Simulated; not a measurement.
def2 core potentials replace the inner electrons of Sn.

The numbers are results of frozen-core CCSD(T)/def2-SVP // PBE0-D3(BJ)/def2-SVP run with an electronic-structure code, not measurements.

Input:
```yaml
crystal:
  periodic: [false, false, false]
  atoms:
    - { symbol: C, position_ang: [-0.713897, 2.17509, -1.398981] }
    - { symbol: N, position_ang: [-0.698955, 1.800133, -0.008215] }
    - { symbol: C, position_ang: [-0.524196, 2.904604, 0.898316] }
    - { symbol: Sn, position_ang: [-0.066103, -0.071497, 0.46736] }
    - { symbol: N, position_ang: [1.78636, -0.729426, -0.047467] }
    - { symbol: C, position_ang: [2.905852, -0.600048, 0.84812] }
    - { symbol: C, position_ang: [2.142861, -0.719446, -1.443047] }
    - { symbol: N, position_ang: [-1.282898, -1.24944, -0.628996] }
    - { symbol: C, position_ang: [-2.674008, -0.913405, -0.783785] }
    - { symbol: C, position_ang: [-0.970406, -2.641718, -0.818368] }
    - { symbol: C, position_ang: [-0.185943, -0.223825, 2.67162] }
    - { symbol: F, position_ang: [0.673743, 0.607033, 3.288077] }
    - { symbol: F, position_ang: [-1.410797, 0.080422, 3.119267] }
    - { symbol: F, position_ang: [0.097533, -1.462278, 3.095065] }
    - { symbol: H, position_ang: [-1.538149, 2.886361, -1.602081] }
    - { symbol: H, position_ang: [0.224893, 2.664015, -1.737054] }
    - { symbol: H, position_ang: [-0.88204, 1.293104, -2.037438] }
    - { symbol: H, position_ang: [-0.547556, 2.56931, 1.946051] }
    - { symbol: H, position_ang: [-1.345347, 3.637435, 0.776537] }
    - { symbol: H, position_ang: [0.426582, 3.458806, 0.745958] }
    - { symbol: H, position_ang: [2.583659, -0.641496, 1.899328] }
    - { symbol: H, position_ang: [3.478343, 0.342158, 0.711148] }
    - { symbol: H, position_ang: [3.619175, -1.433375, 0.696963] }
    - { symbol: H, position_ang: [2.64554, 0.217285, -1.766365] }
    - { symbol: H, position_ang: [1.249737, -0.855977, -2.073565] }
    - { symbol: H, position_ang: [2.835217, -1.552291, -1.674492] }
    - { symbol: H, position_ang: [-3.336121, -1.477577, -0.093751] }
    - { symbol: H, position_ang: [-3.020675, -1.130481, -1.813251] }
    - { symbol: H, position_ang: [-2.832988, 0.160051, -0.598686] }
    - { symbol: H, position_ang: [-1.212389, -2.964096, -1.850171] }
    - { symbol: H, position_ang: [0.103978, -2.819639, -0.657493] }
    - { symbol: H, position_ang: [-1.530803, -3.309689, -0.130907] }
basis:
  gaussian: { orbitals: def2-SVP }
correlation:
  method: ccsd_t
```

Output:

```
Functional definition: HF
3124 factors; integrals over basis functions are off by at most 1.5e-3 eV
mean field evaluation 1: about -25839.0781 eV, gradient 6.2e1 eV
mean field evaluation 2: about -25839.5648 eV, gradient 6.2e1 eV
mean field evaluation 4: about -25849.1074 eV, gradient 6.7e0 eV
mean field evaluation 8: about -25849.2672 eV, gradient 1.1e-1 eV
mean field evaluation 16: about -25846.1782 eV, gradient 3.6e1 eV
mean field -25849.26727029 eV, -949.9430509204 hartree, gradient 1.5e-6 eV, S^2 0.000000; 0 other end points of the search recorded, 0 dependent functions left out
17 core orbitals not correlated
reference -25849.26727029 eV, -949.9430509204 hartree; 48, 48 occupied and 233, 233 virtual orbitals, 3124 factors
second order -59.15043262 eV of doubles, -0.00000000 eV of singles
cycle   1  -60.59278672 eV  change    -1.4e0 eV  update   1.7e-1
cycle   2  -62.08870780 eV  change    -1.5e0 eV  update   5.0e-2
cycle   3  -62.46152042 eV  change   -3.7e-1 eV  update   2.7e-2
cycle   4  -62.45382513 eV  change    7.7e-3 eV  update   6.5e-3
cycle   5  -62.45107474 eV  change    2.8e-3 eV  update   3.3e-3
cycle   6  -62.45188710 eV  change   -8.1e-4 eV  update   1.1e-3
cycle   7  -62.45114752 eV  change    7.4e-4 eV  update   4.8e-4
cycle   8  -62.45089109 eV  change    2.6e-4 eV  update   1.5e-4
cycle   9  -62.45094567 eV  change   -5.5e-5 eV  update   5.9e-5
perturbative correction -1.77584477 eV, -0.0652610914 hartree
Total energy: -25913.49406073 eV, -952.3033419345 hartree
```

Cost: very roughly 60 core-minutes.
